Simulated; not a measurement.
Results of a calculation; reference values are marked as such.
Dispersion coefficients C6 (hartree bohr^6) between ground-configuration atoms and ions, from the Casimir-Polder integral (3/pi) of alpha_A(iw) alpha_B(iw). Level of theory: scalar-relativistic Kohn-Sham, exchange-only LDA, spin-polarised, spherical densities, finite nucleus; open shells are filled with parallel spins first (spin-orbit coupling, left out, can overturn this in heavy ions); Fermi nuclear charge, rms radius of each element as measured or else 0.836 A^(1/3) + 0.57 fm (a radial shooting solver on a logarithmic mesh with Libxc functionals). Response by self-consistent Sternheimer equations with the Hartree and adiabatic exchange-only LDA kernel, the relativistic mass of each level held fixed and spin-orbit coupling left out. For heavy and open-shell atoms this level of theory can miss by tens of per cent.

| C6 | P | Pr2+ | Cd2+ | Xe | Hs2+ |
|---|---|---|---|---|---|
| P | 232.1 |  |  |  |  |
| Pr2+ | 119.2 | 74.22 |  |  |  |
| Cd2+ | 70.48 | 46.32 | 30.22 |  |  |
| Xe | 273.5 | 150.3 | 91.83 | 331.8 |  |
| Hs2+ | 183.3 | 108.6 | 68.37 | 229.0 | 163.3 |

Static polarisabilities (bohr^3): P ([Ne] 3s2 3p3) 30.41, Pr2+ ([Xe] 4f3) 19.79, Cd2+ ([Kr] 4d10) 5.877, Xe ([Xe]) 30.69, Hs2+ ([Rn] 5f14 6d5 7s1) 18.42. The combination rule 2 Ca Cb / ((alpha_b/alpha_a) Ca + (alpha_a/alpha_b) Cb) gives 67.21 for Cd2+-Hs2+, against 68.37 from the integral.

Cost: 5 timed runs behind this took 0.91 to 3.5 s of wall time each (median 1.3 s), on one thread (processor not recorded).
